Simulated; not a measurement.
Relaxation of trans-Mn(CN)2(en)2 (C6H16MnN6) with UKS PBE-D4/def2-SVP.

```sh
$ dft run in.yaml --threads 2 --pin off --events-out ev --progress --plain --max-ram 22528MiB --backend cuda --devices 0, --max-vram 18GiB
```

```yaml
crystal:
  periodic: [false, false, false]
  atoms:
    - {symbol: C, position_ang: [-0.000860, -0.000690, 1.920460]}
    - {symbol: C, position_ang: [-0.000720, -0.000420, -1.924860]}
    - {symbol: C, position_ang: [2.542930, 1.591690, -0.355170]}
    - {symbol: C, position_ang: [1.583430, 2.547000, 0.358400]}
    - {symbol: C, position_ang: [-2.542580, -1.591740, -0.354510]}
    - {symbol: C, position_ang: [-1.581510, -2.545330, 0.359280]}
    - {symbol: Mn, position_ang: [0.000030, 0.000940, -0.002230]}
    - {symbol: N, position_ang: [-0.000680, -0.005470, 3.079220]}
    - {symbol: N, position_ang: [-0.005100, -0.007290, -3.083570]}
    - {symbol: N, position_ang: [2.212610, 0.213260, 0.023500]}
    - {symbol: N, position_ang: [0.206970, 2.214360, -0.025350]}
    - {symbol: N, position_ang: [-2.213660, -0.212540, 0.022770]}
    - {symbol: N, position_ang: [-0.206070, -2.212520, -0.027370]}
    - {symbol: H, position_ang: [2.514380, 0.051210, 0.987700]}
    - {symbol: H, position_ang: [2.723430, -0.436240, -0.576040]}
    - {symbol: H, position_ang: [3.581380, 1.850330, -0.101780]}
    - {symbol: H, position_ang: [2.406660, 1.687600, -1.437260]}
    - {symbol: H, position_ang: [1.676510, 2.407390, 1.440510]}
    - {symbol: H, position_ang: [1.840540, 3.586960, 0.108940]}
    - {symbol: H, position_ang: [0.046980, 2.518290, -0.988970]}
    - {symbol: H, position_ang: [-0.445320, 2.721050, 0.574370]}
    - {symbol: H, position_ang: [-2.517010, -0.049080, 0.986160]}
    - {symbol: H, position_ang: [-2.723130, 0.435820, -0.578740]}
    - {symbol: H, position_ang: [-3.580600, -1.851480, -0.100520]}
    - {symbol: H, position_ang: [-2.406660, -1.688500, -1.436690]}
    - {symbol: H, position_ang: [-1.672450, -2.403280, 1.441410]}
    - {symbol: H, position_ang: [-1.838620, -3.585990, 0.112530]}
    - {symbol: H, position_ang: [-0.048690, -2.515120, -0.991830]}
    - {symbol: H, position_ang: [0.447780, -2.720210, 0.569630]}
basis:
  gaussian: {orbitals: def2-SVP}
magnetization: {spin_polarized: true, initial_magnetization: 1}
hamiltonian: {xc: pbe, dispersion: d4}
scf: {lower_state_search: "off"}
output: {orbitals: {seedname: orbitals}}
relax: {f_tol: 0.03, max_steps: 70}
```

It took 36 s on 2 threads of AMD EPYC 7R13 on a shared host and a share (18 GiB) of an NVIDIA H100 80GB HBM3, peak host memory 1 GiB.

Positions (Å) and forces (eV/Å) at steps 1, 2, 3, 4, 5, 6, 7, 8, 9 of 9:

```xyz
29
step=1 energy=-46704.1909 eV
C    -0.001   -0.001    1.920   -0.073    0.143   -3.063
C    -0.001    0.000   -1.925    0.083   -0.114    3.066
C     2.543    1.592   -0.355   -0.471    0.093    0.419
C     1.583    2.547    0.358    0.090   -0.480   -0.411
C    -2.543   -1.592   -0.355    0.485   -0.117    0.377
C    -1.582   -2.545    0.359   -0.140    0.477   -0.370
Mn    0.000    0.001   -0.002   -0.006   -0.012   -0.002
N    -0.001   -0.005    3.079    0.011   -0.034    3.519
N    -0.005   -0.007   -3.084   -0.020    0.005   -3.522
N     2.213    0.213    0.024   -0.755   -0.013   -0.026
N     0.207    2.214   -0.025    0.007   -0.773    0.063
N    -2.214   -0.213    0.023    0.788   -0.040    0.160
N    -0.206   -2.213   -0.027   -0.029    0.822   -0.182
H     2.514    0.051    0.988   -0.003   -0.171    0.291
H     2.723   -0.436   -0.576    0.032   -0.243   -0.204
H     3.581    1.850   -0.102    0.415    0.178    0.023
H     2.407    1.688   -1.437   -0.005    0.001   -0.508
H     1.677    2.407    1.441   -0.003   -0.005    0.498
H     1.841    3.587    0.109    0.175    0.412   -0.024
H     0.047    2.518   -0.989   -0.177    0.002   -0.295
H    -0.445    2.721    0.574   -0.252    0.030    0.202
H    -2.517   -0.049    0.986   -0.026    0.176    0.277
H    -2.723    0.436   -0.579    0.000    0.275   -0.208
H    -3.581   -1.851   -0.101   -0.418   -0.174    0.025
H    -2.407   -1.688   -1.437    0.009   -0.006   -0.503
H    -1.672   -2.403    1.441   -0.006    0.008    0.499
H    -1.839   -3.586    0.113   -0.165   -0.408   -0.020
H    -0.049   -2.515   -0.992    0.177   -0.023   -0.290
H     0.448   -2.720    0.570    0.277   -0.006    0.210
29
step=2 energy=-46704.6432 eV
C    -0.033    0.053    1.937    0.019   -0.062    0.091
C     0.032   -0.054   -1.941    0.010    0.100   -0.086
C     2.462    1.513   -0.356   -0.159    0.116    0.125
C     1.506    2.465    0.364    0.122   -0.142   -0.125
C    -2.467   -1.509   -0.347    0.121   -0.134    0.122
C    -1.499   -2.468    0.345   -0.126    0.119   -0.120
Mn   -0.001    0.000   -0.002   -0.027   -0.030    0.004
N    -0.048    0.076    3.127   -0.020    0.033   -0.004
N     0.045   -0.086   -3.130    0.016   -0.039    0.000
N     2.132    0.128    0.018   -0.496   -0.043    0.017
N     0.123    2.130   -0.010   -0.038   -0.492   -0.085
N    -2.132   -0.134    0.058    0.530    0.008   -0.049
N    -0.128   -2.127   -0.070    0.000    0.517    0.112
H     2.436   -0.064    0.981    0.017   -0.034    0.065
H     2.610   -0.531   -0.607   -0.010   -0.028   -0.084
H     3.511    1.783   -0.115    0.120    0.043    0.013
H     2.323    1.608   -1.448    0.003   -0.033   -0.147
H     1.601    2.325    1.456   -0.035    0.000    0.147
H     1.772    3.515    0.124    0.041    0.119   -0.011
H    -0.072    2.437   -0.972   -0.034    0.031   -0.057
H    -0.539    2.602    0.617   -0.025   -0.013    0.087
H    -2.443    0.042    1.022   -0.001    0.057    0.098
H    -2.597    0.542   -0.558    0.019    0.028   -0.050
H    -3.514   -1.786   -0.102   -0.123   -0.036    0.016
H    -2.335   -1.583   -1.443   -0.002    0.035   -0.133
H    -1.567   -2.331    1.441    0.035   -0.004    0.128
H    -1.771   -3.518    0.107   -0.040   -0.127   -0.017
H     0.041   -2.434   -1.037    0.057    0.001   -0.107
H     0.554   -2.594    0.540    0.029    0.010    0.050
29
step=3 energy=-46704.6921 eV
C    -0.045    0.051    1.945    0.060   -0.029    0.179
C     0.058   -0.035   -1.946   -0.094   -0.029   -0.188
C     2.402    1.461   -0.366    0.065    0.118   -0.002
C     1.453    2.406    0.363    0.118    0.043    0.008
C    -2.417   -1.463   -0.341   -0.038   -0.096   -0.047
C    -1.456   -2.424    0.348   -0.096   -0.032    0.046
Mn    0.000    0.001   -0.001    0.012    0.029   -0.009
N    -0.076    0.086    3.135   -0.032    0.028   -0.157
N     0.094   -0.072   -3.136    0.041   -0.011    0.163
N     2.041    0.078   -0.006    0.202   -0.087    0.109
N     0.072    2.046   -0.007   -0.114    0.178   -0.020
N    -2.032   -0.093    0.050   -0.224    0.090    0.049
N    -0.086   -2.035   -0.041    0.082   -0.206   -0.133
H     2.362   -0.145    0.949    0.081    0.023   -0.040
H     2.482   -0.584   -0.661    0.030    0.054   -0.013
H     3.459    1.718   -0.125   -0.021   -0.038    0.004
H     2.265    1.559   -1.464    0.005   -0.008    0.023
H     1.544    2.262    1.460   -0.003    0.011   -0.023
H     1.710    3.465    0.129   -0.034   -0.020   -0.008
H    -0.148    2.375   -0.960    0.020    0.052    0.032
H    -0.593    2.480    0.649    0.056    0.042    0.000
H    -2.339    0.115    1.013   -0.083   -0.018    0.002
H    -2.465    0.594   -0.582   -0.034   -0.057   -0.002
H    -3.472   -1.718   -0.088    0.034    0.051    0.011
H    -2.296   -1.536   -1.443   -0.013   -0.007    0.020
H    -1.531   -2.305    1.450   -0.005   -0.011   -0.024
H    -1.708   -3.479    0.092    0.053    0.039   -0.008
H     0.121   -2.335   -1.006   -0.018   -0.093    0.021
H     0.601   -2.473    0.588   -0.049   -0.016    0.006
29
step=4 energy=-46704.7210 eV
C    -0.041    0.054    1.944    0.035   -0.044    0.063
C     0.048   -0.047   -1.946   -0.034    0.043   -0.062
C     2.425    1.482   -0.361   -0.002    0.079   -0.008
C     1.474    2.429    0.364    0.084    0.005    0.007
C    -2.438   -1.482   -0.343   -0.004   -0.070   -0.009
C    -1.473   -2.442    0.345   -0.066   -0.003    0.010
Mn    0.000    0.000   -0.001   -0.003   -0.006    0.000
N    -0.075    0.094    3.133   -0.026    0.029   -0.047
N     0.084   -0.093   -3.135    0.027   -0.027    0.047
N     2.073    0.096    0.000   -0.030   -0.065    0.039
N     0.090    2.074   -0.001   -0.066   -0.036   -0.039
N    -2.065   -0.108    0.051    0.032    0.057    0.029
N    -0.102   -2.065   -0.052    0.050    0.034   -0.033
H     2.406   -0.123    0.951    0.022    0.000   -0.016
H     2.521   -0.557   -0.657    0.000    0.018   -0.011
H     3.481    1.740   -0.121   -0.005   -0.008    0.004
H     2.287    1.578   -1.459    0.006   -0.002    0.000
H     1.567    2.289    1.461   -0.003    0.005   -0.001
H     1.730    3.486    0.126   -0.009   -0.004   -0.004
H    -0.129    2.410   -0.951    0.000    0.021    0.014
H    -0.566    2.518    0.657    0.019    0.003    0.010
H    -2.384    0.094    1.011   -0.022    0.000   -0.004
H    -2.507    0.570   -0.584   -0.003   -0.015   -0.005
H    -3.491   -1.737   -0.088    0.006    0.012    0.005
H    -2.318   -1.555   -1.444   -0.005    0.000    0.003
H    -1.545   -2.321    1.446    0.000   -0.006   -0.004
H    -1.726   -3.496    0.091    0.011    0.006   -0.005
H     0.097   -2.380   -1.014    0.000   -0.024    0.008
H     0.579   -2.508    0.579   -0.013   -0.002    0.009
29
step=5 energy=-46704.7175 eV rejected
C    -0.058    0.061    1.948    0.054   -0.038   -0.047
C     0.062   -0.064   -1.949   -0.042    0.058    0.048
C     2.423    1.490   -0.369   -0.063   -0.231    0.051
C     1.482    2.430    0.370   -0.246   -0.103   -0.062
C    -2.442   -1.483   -0.339    0.056    0.210    0.057
C    -1.477   -2.446    0.338    0.190    0.053   -0.049
Mn   -0.002   -0.003    0.000    0.022    0.038    0.003
N    -0.146    0.153    3.131   -0.026    0.019    0.019
N     0.151   -0.161   -3.131    0.021   -0.026   -0.020
N     2.072    0.085   -0.021    0.078    0.322   -0.045
N     0.078    2.073    0.019    0.316    0.084    0.052
N    -2.062   -0.100    0.062   -0.069   -0.272   -0.144
N    -0.095   -2.062   -0.061   -0.243   -0.084    0.142
H     2.460   -0.154    0.905   -0.054    0.015   -0.009
H     2.499   -0.546   -0.713    0.010   -0.016   -0.049
H     3.480    1.743   -0.130    0.013   -0.023    0.006
H     2.284    1.598   -1.464   -0.010   -0.029   -0.017
H     1.589    2.290    1.465   -0.029   -0.010    0.020
H     1.730    3.488    0.131   -0.018    0.012   -0.010
H    -0.161    2.459   -0.907    0.016   -0.053    0.012
H    -0.554    2.497    0.710   -0.023    0.009    0.048
H    -2.416    0.107    1.010    0.057   -0.008    0.005
H    -2.491    0.572   -0.588   -0.028    0.010   -0.028
H    -3.493   -1.732   -0.073   -0.015   -0.002    0.004
H    -2.331   -1.556   -1.440   -0.002    0.040   -0.016
H    -1.551   -2.336    1.440    0.037   -0.001    0.018
H    -1.723   -3.498    0.073   -0.001   -0.010   -0.005
H     0.113   -2.417   -1.008   -0.005    0.059   -0.010
H     0.578   -2.490    0.589    0.004   -0.023    0.023
29
step=6 energy=-46704.7261 eV
C    -0.045    0.054    1.947    0.012   -0.018    0.058
C     0.052   -0.049   -1.947   -0.017    0.013   -0.056
C     2.425    1.488   -0.367   -0.013   -0.044    0.017
C     1.480    2.429    0.368   -0.045   -0.011   -0.018
C    -2.441   -1.485   -0.342    0.014    0.041    0.014
C    -1.477   -2.445    0.343    0.037    0.011   -0.013
Mn   -0.001    0.000    0.000    0.004    0.006   -0.001
N    -0.110    0.124    3.133   -0.016    0.015   -0.066
N     0.118   -0.124   -3.133    0.015   -0.015    0.065
N     2.073    0.095   -0.013    0.023    0.038   -0.002
N     0.088    2.073    0.012    0.042    0.020    0.003
N    -2.064   -0.107    0.050   -0.017   -0.033    0.002
N    -0.102   -2.063   -0.050   -0.028   -0.020   -0.001
H     2.433   -0.136    0.925   -0.012    0.002   -0.020
H     2.509   -0.546   -0.691   -0.007    0.003   -0.003
H     3.483    1.739   -0.126    0.000    0.001   -0.002
H     2.286    1.588   -1.463   -0.002    0.005   -0.001
H     1.579    2.289    1.464    0.006   -0.002    0.001
H     1.728    3.488    0.129    0.001    0.001    0.002
H    -0.143    2.434   -0.926    0.001   -0.012    0.018
H    -0.555    2.508    0.689    0.002   -0.006    0.004
H    -2.398    0.100    1.004    0.006    0.000   -0.004
H    -2.502    0.565   -0.594    0.001    0.000   -0.002
H    -3.494   -1.734   -0.080   -0.001   -0.001   -0.001
H    -2.327   -1.558   -1.444    0.001   -0.006   -0.001
H    -1.550   -2.330    1.445   -0.006    0.001    0.001
H    -1.724   -3.498    0.083    0.000    0.000    0.001
H     0.105   -2.396   -1.005    0.000    0.007    0.005
H     0.573   -2.501    0.592   -0.002    0.003    0.001
29
step=7 energy=-46704.7286 eV
C    -0.065    0.074    1.946    0.032   -0.053    0.049
C     0.071   -0.068   -1.947   -0.054    0.034   -0.048
C     2.423    1.491   -0.373    0.005   -0.014   -0.004
C     1.484    2.428    0.375   -0.027   -0.022    0.000
C    -2.443   -1.483   -0.336    0.006    0.036    0.010
C    -1.475   -2.448    0.337    0.034    0.014   -0.010
Mn   -0.001    0.000   -0.001    0.002    0.019    0.003
N    -0.187    0.188    3.124   -0.013    0.012   -0.056
N     0.183   -0.196   -3.125    0.013   -0.013    0.054
N     2.071    0.095   -0.035    0.010    0.020    0.042
N     0.090    2.073    0.033    0.015    0.005   -0.036
N    -2.063   -0.110    0.063    0.006   -0.007   -0.069
N    -0.104   -2.062   -0.062    0.000   -0.009    0.068
H     2.439   -0.150    0.896    0.011    0.005   -0.010
H     2.497   -0.537   -0.727   -0.013    0.001   -0.003
H     3.482    1.738   -0.135    0.006    0.001   -0.004
H     2.280    1.604   -1.468   -0.003   -0.004    0.000
H     1.595    2.284    1.470   -0.004   -0.001   -0.002
H     1.730    3.488    0.139    0.004    0.004    0.002
H    -0.154    2.440   -0.899    0.005    0.014    0.008
H    -0.545    2.499    0.723   -0.003   -0.014    0.004
H    -2.388    0.092    1.022    0.005   -0.005    0.013
H    -2.503    0.570   -0.572   -0.014   -0.009    0.000
H    -3.495   -1.733   -0.071   -0.005   -0.010    0.000
H    -2.334   -1.552   -1.439   -0.004    0.010    0.003
H    -1.545   -2.339    1.440    0.011   -0.004   -0.001
H    -1.721   -3.500    0.071   -0.009   -0.004   -0.001
H     0.100   -2.387   -1.021   -0.005    0.006   -0.013
H     0.577   -2.499    0.573   -0.010   -0.013   -0.002
29
step=8 energy=-46704.7303 eV
C    -0.072    0.071    1.946   -0.017    0.033    0.181
C     0.069   -0.073   -1.947    0.030   -0.016   -0.170
C     2.422    1.493   -0.379   -0.006   -0.008   -0.005
C     1.486    2.426    0.379   -0.008    0.005    0.007
C    -2.442   -1.480   -0.334    0.012    0.016   -0.017
C    -1.472   -2.445    0.335    0.015    0.006    0.017
Mn    0.000    0.001    0.000   -0.004    0.012    0.001
N    -0.237    0.214    3.118    0.022   -0.031   -0.203
N     0.211   -0.242   -3.118   -0.028    0.021    0.191
N     2.071    0.097   -0.042    0.021   -0.008   -0.017
N     0.091    2.074    0.040    0.003    0.004    0.012
N    -2.062   -0.106    0.063   -0.001   -0.009   -0.019
N    -0.099   -2.060   -0.061   -0.011   -0.008    0.018
H     2.457   -0.156    0.880   -0.004    0.004   -0.008
H     2.483   -0.532   -0.748   -0.007    0.005    0.012
H     3.483    1.739   -0.147    0.002    0.002    0.001
H     2.272    1.612   -1.472   -0.001   -0.012    0.002
H     1.603    2.274    1.472   -0.012   -0.001   -0.003
H     1.731    3.487    0.149    0.001    0.005    0.001
H    -0.160    2.457   -0.884    0.002   -0.002    0.005
H    -0.540    2.486    0.742    0.005   -0.006   -0.007
H    -2.381    0.095    1.024    0.001    0.000    0.015
H    -2.508    0.572   -0.569   -0.001   -0.006    0.000
H    -3.491   -1.732   -0.064   -0.006   -0.003    0.003
H    -2.338   -1.548   -1.437    0.001    0.003    0.001
H    -1.541   -2.343    1.437    0.002    0.001    0.001
H    -1.719   -3.496    0.064   -0.003   -0.007   -0.002
H     0.104   -2.381   -1.022    0.000    0.003   -0.017
H     0.580   -2.503    0.573   -0.008   -0.002    0.000
29
step=9 energy=-46704.7309 eV
C    -0.070    0.070    1.946   -0.001    0.001   -0.023
C     0.069   -0.071   -1.946   -0.001   -0.005    0.021
C     2.421    1.493   -0.379    0.011   -0.010   -0.007
C     1.486    2.426    0.379   -0.014   -0.008    0.005
C    -2.439   -1.479   -0.335   -0.003    0.002    0.009
C    -1.471   -2.444    0.337    0.004    0.004   -0.012
Mn    0.002    0.002    0.000    0.004    0.010    0.001
N    -0.239    0.208    3.115   -0.005   -0.001    0.015
N     0.206   -0.244   -3.115    0.000   -0.004   -0.015
N     2.073    0.096   -0.042    0.007    0.003    0.006
N     0.090    2.074    0.040   -0.004    0.007    0.002
N    -2.061   -0.105    0.061   -0.001   -0.003   -0.009
N    -0.099   -2.060   -0.060   -0.001   -0.007    0.012
H     2.459   -0.156    0.880   -0.007    0.000   -0.008
H     2.484   -0.533   -0.747   -0.003    0.008    0.007
H     3.482    1.740   -0.150    0.002    0.002   -0.002
H     2.269    1.608   -1.473   -0.002    0.007    0.003
H     1.599    2.273    1.473    0.006   -0.001   -0.003
H     1.731    3.487    0.151    0.003    0.000   -0.002
H    -0.160    2.459   -0.883   -0.001   -0.005    0.006
H    -0.541    2.485    0.743    0.003   -0.003   -0.006
H    -2.379    0.095    1.023   -0.001    0.001    0.007
H    -2.508    0.572   -0.571    0.002    0.002    0.003
H    -3.490   -1.731   -0.066   -0.005    0.001   -0.002
H    -2.335   -1.547   -1.438    0.004   -0.002    0.002
H    -1.541   -2.340    1.439   -0.001    0.005   -0.001
H    -1.720   -3.495    0.067    0.001   -0.004    0.002
H     0.103   -2.379   -1.021    0.000   -0.001   -0.007
H     0.579   -2.505    0.574    0.004    0.002   -0.004
```
